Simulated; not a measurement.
All-electron atom: Lr3+ in [Rn] 5f(5/2: 6, 7/2: 7) 7s1 (not the ground configuration).

All-electron calculation, Dirac Kohn-Sham, relativistic LDA (MacDonald-Vosko exchange, VWN5 correlation), spin-unpolarised, spherical densities, finite nucleus; Fermi nuclear charge, rms radius 5.95 fm (estimated from 0.836 A^(1/3) + 0.57 fm). Program: a radial shooting solver on a logarithmic mesh with Libxc functionals.

Energy parts (eV):
| part | energy |
|---|---|
| total | -1023195.36 |
| kinetic | 1338832.27 |
| electron-nucleus | -2721451.26 |
| Hartree | 372191.72 |
| exchange-correlation | -12768.09 |

Orbitals (lengths in bohr, moments of r in powers of bohr; <r^-3> diverges for s and p1/2):
orbital  occ.  eigenvalue (eV)       <r^4>  <r^-3>      <r^2>   <1/r>
1s1/2       2        -151985.1   1.069e-07       -  0.0001892   151.5
2s1/2       2        -29737.85  0.00001359       -   0.002729   39.44
2p1/2       2        -28845.56   7.436e-06       -   0.001822   39.53
2p3/2       4        -22138.16  0.00001742   53060   0.002972   25.92
3s1/2       2        -7798.110   0.0004821       -    0.01776   14.13
3p1/2       2        -7378.195   0.0003978       -    0.01571   14.07
3p3/2       4        -5785.254   0.0007365   13850    0.02169   10.44
3d3/2       4        -5128.943   0.0004509    2502    0.01601   10.36
3d5/2       6        -4828.047   0.0005328    1790    0.01756   9.717
4s1/2       2        -2135.854    0.009270       -    0.08049   6.066
4p1/2       2        -1937.453    0.009127       -    0.07896   5.966
4p3/2       4        -1498.636     0.01569    3890     0.1041   4.718
4d3/2       4        -1186.794     0.01538   676.2     0.1004   4.553
4d5/2       6        -1109.797     0.01769   468.2     0.1079   4.326
4f5/2       6        -696.6196     0.01578   123.6    0.09583   4.101
4f7/2       8        -674.7491     0.01685   113.7    0.09924   4.015
5s1/2       2        -526.0096      0.1456       -     0.3230   2.778
5p1/2       2        -441.9629      0.1652       -     0.3413   2.668
5p3/2       4        -324.4200      0.2889    1034     0.4508   2.183
5d3/2       4        -201.5467      0.4267   156.1     0.5344   1.969
5d5/2       6        -184.1778      0.5010   105.7     0.5783   1.875
6s1/2       2        -102.1446       3.290       -      1.518   1.166
6p1/2       2         -75.9118       4.948       -      1.835   1.049
6p3/2       4         -56.3459       10.09   161.0      2.614  0.8467
5f5/2       6         -46.5131       2.180   16.57      1.065   1.400
5f7/2       7         -43.7186       2.489   14.79      1.131   1.360
7s1/2       1         -27.9098       96.24       -      8.281  0.4663

The highest occupied level is 7s1/2 at -27.910 eV. The density falls to 0.001 e/bohr^3 at r = 3.83 bohr. Summed over all electrons, <r^2> = 51.99 bohr^2, which gives a Langevin (diamagnetic) susceptibility term of -41.2 x 10^-6 cm^3/mol. The electron density at the nucleus is 1.542e+07 e/bohr^3.

Timing: the run behind this took 0.28 s (wall time) on one thread (processor not recorded).
